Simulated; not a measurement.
The numbers below are computed, except where a source is named.
All-electron atom: Bh+ in [Hg] 5f14 6p5 6d4 7s2 7p1 (not the ground configuration). Level of theory: scalar-relativistic Kohn-Sham, revPBE, spin-unpolarised, spherical densities, finite nucleus; Fermi nuclear charge, rms radius 5.97 fm (estimated from 0.836 A^(1/3) + 0.57 fm) (a radial shooting solver on a logarithmic mesh with Libxc functionals).

Normalised radial functions P(r) = r R(r), r in bohr:

```
   r/bohr * 6s, o 6p, + 5f (the largest magnitude, 1.21, reaches the edge; | marks zero, & curves that meet)
 0.001997                             &   *
  0.00275                             &   *
 0.003787                             +o  *
 0.005215                             +o  *
 0.007239                             + o*
 0.009969                             +* o
  0.01373                           * +   o
  0.01891                         *   +    o
  0.02604                       *     +    o
  0.03614                         *   |+ o
  0.04977                             & +
  0.06854                        o    |   + *
  0.09439                       o     |      *+
     0.13                            &|           +
   0.1805                   *         |      o       +
   0.2485                        *    |      o   +
   0.3422                        o  + |          *
   0.4713          +     o            |           *
    0.649  +                 *      o |
   0.8938   * +                       |                o
    1.241       *       +             |                      o
    1.709                    *  +     |               o
    2.353                           & |     o
     3.24                             &o
    4.463                             &
    6.195                             &
    8.531                             &
    11.75                             &
```

6s: eigenvalue -113.29 eV, 5 radial nodes at r = 0.0113, 0.0488, 0.127, 0.276, 0.578 bohr, <r> = 1.05 bohr, 90 % of the charge inside 1.48 bohr. 6p: eigenvalue -58.630 eV, 4 radial nodes at r = 0.0484, 0.137, 0.308, 0.670 bohr, <r> = 1.31 bohr, 90 % of the charge inside 1.87 bohr. 5f: eigenvalue -52.371 eV, 1 radial node at r = 0.326 bohr, <r> = 0.824 bohr, 90 % of the charge inside 1.26 bohr.

Run time: the run behind this took 0.27 s on one thread of Arm Neoverse N1. The host was shared with other jobs, which can slow a run.
